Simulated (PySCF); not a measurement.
## Calculated NMR data

- GFN2-xTB geometry
- PBE0/pcSseg-1 with gauge-including orbitals
- run in PySCF 2.14.0 with density-fitted response routines
- no relativistic terms, one computed conformer, fast rotation and ring inversion assumed for equivalent nuclei, no solvent model

Referencing at the same level of theory: ¹H (31.72 ppm), ¹³C (186.93 ppm) against TMS. Splittings of carbon signals by F and P are missing where no couplings were computed. Where no couplings were computed, multiplicities follow the n + 1 count of equivalent neighbours, and m marks all less simple cases (inequivalent or close neighbours, rings, F or P nearby). Shifts are as computed. Against solution values, carbons near 30 ppm lie about +3 ppm off and those near 130 ppm about +5 ppm. Of 1211 compounds with measured shifts, 218 miss one by over three times the rms of a fit or turn the order of signals round; such compounds aren't used in these exercises.

Compound 1 (C₆H₇F₂NO). ¹H NMR (500 MHz, computed): δ 3.05 (sept, 1H), 1.45 (d, 6H). ¹³C{¹H} NMR (computed): δ 170.3 (C), 166.4 (C), 133.8 (C), 32.3 (CH), 22.8 (CH3). Structure: `C1(C(C)C)=NOC(F)=C1F`.

Compound 2 (C₁₀H₁₂O). ¹H NMR (500 MHz, computed): δ 7.31 (d, 1H), 6.85 (d, 1H), 4.15 (s, 3H), 3.49 (m, 2H), 3.20 (m, 2H), 2.28 (s, 3H). ¹³C{¹H} NMR (computed): δ 158.5 (C), 149.6 (C), 134.7 (CH), 130.8 (C), 127.9 (C), 119.7 (CH), 57.8 (CH3), 30.8 (CH2), 30.5 (CH2), 21.1 (CH3). Structure: SMILES COc1c(C)ccc2c1CC2.

Compound 3 (C₅H₄F₂O₂). ¹H NMR (500 MHz, computed): δ 7.55 (m, 1H), 6.83 (m, 1H), 3.76 (m, 2H). ¹³C{¹H} NMR (computed): δ 171.5, 165.7, 151.2, 134.0, 34.6. Structure: SMILES C=C(CC(=O)F)C(=O)F.

Timing: 3 timed runs behind this (PBE0/pcSseg-1 NMR shielding; inputs of 13 to 23 atoms) took 31 to 77 s of wall time each, on one thread of Arm Neoverse V1 or Arm Neoverse V2 (where recorded). Some hosts were shared, so the times are rough.
